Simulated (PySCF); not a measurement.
Delta-SCF ions had no search for a lower state. 

## Zn4O(CH2=C(CH3)CO2)5(CF3CO2) (charge 0, multiplicity 1)

Method: PySCF 2.14.0 with PBE0-D3(BJ)/def2-SVP // PBE-D3(BJ)/def2-SVP.

| Property | Value |
|---|---|
| HOMO | -7.68 eV |
| dipole moment | 3.54 D |
| LUMO | -1.31 eV |
| HOMO–LUMO gap | 6.37 eV |
| vertical ionisation energy (Delta-SCF) | 8.65 eV |
| total energy | -251519.03 eV |
| cost | about 120 core-minutes (a rough figure) |

```xyz
67

O      0.2942    -0.0234    -0.0216
Zn     1.3870     1.1318     1.1349
Zn     1.3950    -1.1744    -1.1756
Zn    -0.8508     1.1149    -1.1600
Zn    -0.8491    -1.1659     1.1146
O      3.3203     0.7759     0.8026
O      3.3276    -0.8428    -0.8029
C      3.8608    -0.0366     0.0047
C      5.4162     0.0044    -0.0092
F      5.8199     1.0481    -0.7690
F      5.9382    -1.1199    -0.5235
F      5.9045     0.1719     1.2328
O      1.0997     3.0348     0.7703
O     -0.4986     3.0233    -0.8411
C      0.3096     3.6100    -0.0522
C      0.3619     5.1138    -0.0670
C      1.3357     5.7658     0.8736
C     -0.4505     5.7879    -0.9096
H      1.2985     6.8685     0.7908
H      1.1245     5.4754     1.9231
H      2.3708     5.4238     0.6685
H     -0.4420     6.8882    -0.9512
H     -1.1359     5.2415    -1.5738
O      1.0873     0.7744     3.0380
O     -0.4996    -0.8482     3.0237
C      0.3062    -0.0576     3.6115
C      0.3698    -0.0851     5.1148
C      1.3352     0.8633     5.7677
C     -0.4242    -0.9465     5.7872
H      1.3098     0.7685     6.8698
H      2.3699     0.6775     5.4136
H      1.1058     1.9126     5.4907
H     -0.4072    -0.9973     6.8870
H     -1.1072    -1.6124     5.2400
O      1.1183    -0.8037    -3.0766
O     -0.5050     0.7826    -3.0695
C      0.3168     0.0026    -3.6540
C      0.3239     0.0582    -5.1576
C     -0.6314     1.0227    -5.8018
C      1.1722    -0.7427    -5.8385
H     -0.5520     0.9915    -6.9050
H     -1.6772     0.7966    -5.5091
H     -0.4380     2.0587    -5.4558
H      1.2089    -0.7298    -6.9389
H      1.8463    -1.4226    -5.2975
O      1.0980    -3.0789    -0.8228
O     -0.5142    -3.0736     0.7748
C      0.3002    -3.6572    -0.0104
C      0.3519    -5.1611    -0.0016
C      1.3250    -5.8093    -0.9455
C     -0.4594    -5.8385     0.8395
H      1.2888    -6.9123    -0.8663
H      1.1125    -5.5158    -1.9938
H      2.3600    -5.4669    -0.7405
H     -0.4515    -6.9389     0.8762
H     -1.1469    -5.2945     1.5036
O     -2.7554     0.7787    -0.8260
O     -2.7558    -0.8225     0.7828
C     -3.3362    -0.0205    -0.0220
C     -4.8411    -0.0413     0.0008
C     -5.4892    -1.0003     0.9590
C     -5.5200     0.7859    -0.8235
H     -6.5927    -0.9417     0.9025
H     -5.1723    -2.0423     0.7484
H     -5.1700    -0.7923     2.0008
H     -6.6210     0.8006    -0.8360
H     -4.9769     1.4628    -1.4989
```
Charge 0, spin multiplicity 1.
